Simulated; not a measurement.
Task: Species: Pu. Configuration: [Rn] 5f6 7s2 (the NIST ground configuration). Method: Dirac Kohn-Sham, PBE, spin-unpolarised, spherical densities, finite nucleus; open shells fill j = l - 1/2 first; Fermi nuclear charge, rms radius 5.8948 fm; computed with a radial shooting solver on a logarithmic mesh with Libxc functionals.

Spin-orbit splittings of the eigenvalues, e(l+1/2) - e(l-1/2), with zeta = 2 splitting/(2l+1) and mean radii in bohr:

| shell | occ. | splitting (eV) | zeta (eV) | <r> j=l-1/2 | <r> j=l+1/2 |
|---|---|---|---|---|---|
| 2p | 6 | 4261 | 2841 | 0.04413 | 0.05463 |
| 3p | 6 | 987.2 | 658.2 | 0.1336 | 0.1525 |
| 3d | 10 | 198.0 | 79.18 | 0.1313 | 0.1369 |
| 4p | 6 | 260.2 | 173.4 | 0.3070 | 0.3440 |
| 4d | 10 | ? | ? | 0.3398 | 0.3508 |
| 4f | 14 | 12.62 | 3.606 | 0.3379 | 0.3433 |
| 5p | 6 | 63.09 | 42.06 | 0.6643 | 0.7439 |
| 5d | 10 | 9.375 | 3.750 | 0.8287 | 0.8570 |
| 5f | 6 | 0.9903 | 0.2829 | 1.432 | 1.517 |
| 6p | 6 | 9.788 | 6.526 | 1.598 | 1.861 |

Estimate the 4d splitting.

Result: 47.54 eV (zeta = 19.02 eV).

Run time: the calculation behind this took 0.23 s of wall time on one thread (processor not recorded).
